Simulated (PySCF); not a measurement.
From one molecule to another.

First species: C₂H₈F₃NSi₂.
Numbering: `[CH3:1][N:2]([SiH3:3])[SiH2:4][C:5]([F:6])([F:7])[F:8]` (hydrogens: H9, H10, H11 on C1; H12, H13, H14 on Si3; H15, H16 on Si4)

Second species: C2H8F3NSi2.
Structure used (GFN2-xTB), in Å, numbered top down from 1:
```
atom  x, y, z in Å
N1    -1.7251   -1.6905    0.0256
Si2   -0.6505   -0.4606    0.5500
C3     1.0718   -0.7241   -0.1701
Si4    2.2782    0.7464    0.0079
C5    -1.4299    1.1048   -0.2968
F6    -1.0195    2.2571    0.2756
F7    -2.7806    1.1221   -0.2208
F8    -1.1369    1.2211   -1.6077
H9    -2.7193   -1.5254   -0.0069
H10   -1.5324   -2.6584    0.2224
H11   -0.6418   -0.1129    1.9770
H12    0.9767   -0.9631   -1.2299
H13    1.5148   -1.6006    0.3009
H14    3.5664    0.3324   -0.5582
H15    2.4499    1.0506    1.4309
H16    1.7707    1.9101   -0.7113
```

Levels: B3LYP/def2-SVPD for dipole moment, HOMO energy, LUMO energy, HOMO–LUMO gap, static isotropic polarisability and electronic spatial extent ⟨r²⟩ about the centre of nuclear charge; TDDFT B3LYP/def2-SVPD for lowest singlet excitation; TDA B3LYP/def2-SVPD for lowest triplet excitation (Tamm–Dancoff); GFN2-xTB for rotational constant A and rotational constant C. Geometries: GFN2-xTB. Each structure is a single optimised conformer of the isolated species, non-relativistic unless stated; the electronic structure was computed with PySCF and density fitting.

The conformers computed, where there is a choice (atom-mapped SMILES and torsion angles):
- `[CH3:1][N:2]([SiH3:3])[SiH2:4][C:5]([F:6])([F:7])[F:8]`: C1–N2–Si4–C5 -177°, N2–Si4–C5–F6 -66°
- `[NH2:1][Si@@H:2]([CH2:3][SiH3:4])[C:5]([F:6])([F:7])[F:8]`: N1–Si2–C3–Si4 167°, N1–Si2–C5–F6 161°, H–N1–Si2–C3 -155°, H–N1–Si2–C3 59°

Task: Which of the two has the higher HOMO energy, and by how much?

Result: The first: -7.07 eV against -7.64 eV, a difference of 0.57 eV.

Task: Which of the two has the higher static isotropic polarisability, and by how much?

Result: The second: 88.1 au against 86.2 au, a difference of 1.9 au.

Task: Which has the higher ⟨r²⟩?

Result: The second: 1522 bohr² against 1501 bohr², a difference of 21 bohr².

Task: Which of the two has the higher dipole moment, and by how much?

Result: The second: 3.57 D against 3.19 D, a difference of 0.38 D.

Task: Which of the two has the higher rotational constant A, and by how much?

Result: The first: 2.230 GHz against 1.799 GHz, a difference of 0.431 GHz.

Task: Which has the higher T1 energy?

Result: The second: 5.93 eV against 5.40 eV, a difference of 0.53 eV.

Task: Which has the higher HOMO–LUMO gap?

Result: The second: 7.33 eV against 6.72 eV, a difference of 0.61 eV.

Task: Which has the higher S1 energy?

Result: The second: 6.26 eV against 5.64 eV, a difference of 0.62 eV.

On the first: The principal polarisabilities are 75.3, 89.1 and 94.2 au; their mean is the isotropic value. S1 lies 1.08 eV below the HOMO–LUMO gap; its leading configuration is HOMO→LUMO, weight 0.99.

On the second: The vertical singlet–triplet gap S1 − T1 is 0.33 eV (TDDFT singlet less Tamm–Dancoff triplet; S1: HOMO→LUMO, weight 0.97; T1: HOMO→LUMO, weight 0.91).

Cost: of two timed runs behind this (TDDFT B3LYP/def2-SVPD; inputs of 16 atoms), the shorter took 96 s of wall time and the longer 99 s, on one thread of Arm Neoverse N1. The hosts were shared, so the times are rough.
